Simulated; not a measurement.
Species: Hs II. Configuration: [Rn] 5f14 6d4 7s2 7p1 (not the ground configuration). All-electron calculation, scalar-relativistic Kohn-Sham, MS2 meta-GGA, spin-unpolarised, spherical densities, finite nucleus; meta-GGA in the generalised Kohn-Sham scheme; Fermi nuclear charge, rms radius 5.97 fm (estimated from 0.836 A^(1/3) + 0.57 fm). Program: a radial shooting solver on a logarithmic mesh with Libxc functionals.

Local quantities along the radius. ELF = 1/(1 + alpha^2) is the electron localisation function; alpha = (tau - tau_W)/tau_unif compares the Pauli kinetic energy density with that of the uniform gas; s = |grad rho|/(2 (3 pi^2)^(1/3) rho^(4/3)) is the reduced gradient; r v_xc is r times the local exchange-correlation potential (hartree bohr, multiplicative part alone); 4 pi r^2 rho is in e/bohr. tau is taken from the large components.

r (bohr),ELF,alpha,s,r v_xc,4 pi r^2 rho
0.001216,1.000,0.02162,0.8883,-0.2270,66.32
0.001688,0.999,0.02955,0.7993,-0.2766,89.83
0.002324,0.998,0.04295,0.7456,-0.3352,115.9
0.003201,0.995,0.06821,0.7229,-0.4063,141.5
0.004408,0.986,0.1212,0.7301,-0.4973,160.8
0.006071,0.943,0.2449,0.7615,-0.6166,167.0
0.00836,0.769,0.5480,0.7859,-0.4280,157.8
0.01161,0.432,1.145,0.6986,-0.5311,143.2
0.01598,0.346,1.375,0.4379,-0.5635,147.6
0.02201,0.572,0.8644,0.2851,-0.7374,184.3
0.03031,0.751,0.5762,0.3511,-1.0000,221.5
0.04174,0.626,0.7725,0.4713,-0.7942,207.8
0.05748,0.350,1.362,0.3619,-0.9207,176.8
0.0798,0.570,0.8688,0.1963,-1.147,207.1
0.1099,0.671,0.6998,0.3611,-1.285,210.5
0.1513,0.342,1.388,0.3444,-1.213,151.5
0.2084,0.602,0.8139,0.1752,-1.524,167.2
0.287,0.643,0.7445,0.4401,-1.433,134.9
0.3952,0.291,1.562,0.3767,-1.284,69.07
0.5443,0.631,0.7645,0.2527,-1.608,67.57
0.7556,0.530,0.9424,0.4510,-1.434,45.62
1.041,0.475,1.052,0.5194,-1.312,24.02
1.433,0.464,1.076,0.6831,-1.177,11.48
1.973,0.333,1.414,0.8009,-1.009,4.888
2.718,0.392,1.246,0.9845,-0.8915,2.185
3.742,0.295,1.544,1.651,-0.7027,0.7364
5.195,0.079,3.425,3.317,-0.4586,0.1413
7.154,0.009,10.56,8.626,-0.2782,0.01411
9.853,0.000,72.30,34.11,-0.1047,0.0004577

On this mesh the ELF has minima near r = 0.014, 0.057, 0.15, 0.40, 2.0 bohr, which separate the shells, and maxima near 0.030 (0.75), 0.094 (0.69), 0.24 (0.71), 0.54 (0.63), 1.2 (0.50), 2.7 (0.39).

The run behind this took 0.22 s (wall time) on one thread (processor not recorded).
